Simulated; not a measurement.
Results of a calculation; reference values are marked as such.
How relativity changes the ionisation of neutral francium ([Rn] 7s1) to Fr+ ([Rn]). Spin-unpolarised spherical Kohn-Sham, BLYP, point nucleus unless stated (finite: rms radius 5.6951 fm), a radial shooting solver on a logarithmic mesh with Libxc functionals. A level marked "c x" has the speed of light scaled by that factor.

| level | E(Fr) (hartree) | E(Fr+) (hartree) | IE (eV) | HOMO | <r> HOMO (bohr) |
|---|---|---|---|---|---|
| non-rel. | -22480.5911 | -22480.4597 | 3.575 | 7s | 6.083 |
| scalar-rel. | -24259.7640 | -24259.6151 | 4.053 | 7s | 5.471 |
| scalar-rel., finite nucleus | -24249.5565 | -24249.4077 | 4.050 | 7s | 5.475 |
| Dirac | -24329.9458 | -24329.7969 | 4.050 | 7s1/2 | 5.479 |
| Dirac, finite nucleus | -24319.5748 | -24319.4261 | 4.046 | 7s1/2 | 5.483 |
| Dirac, c x 0.75 | -26794.7141 | -26794.5343 | 4.893 | 7s1/2 | 4.735 |
| Dirac, c x 1.25 | -23561.8558 | -23561.7148 | 3.837 | 7s1/2 | 5.727 |
| Dirac, c x 100 | -22480.7391 | -22480.6077 | 3.575 | 7s1/2 | 6.083 |

NIST Atomic Spectra Database: 4.073 eV (measured). The relativistic part of the total energy of Fr is -1839 hartree (Dirac, finite nucleus), 8.2 % of the non-relativistic value. Spin polarisation and multiplet splitting of open shells are left out at every level.

Beside tabulated values, note that relativity, absent from the non-relativistic runs, is large for the heavy elements, and spin-unpolarised runs miss the spin-polarisation part of the exchange energy of open shells, and scalar-relativistic runs lack spin-orbit coupling.

Run times: 16 timed runs behind this took 0.2 to 0.45 s of wall time each (median 0.39 s), on one thread (processor not recorded).
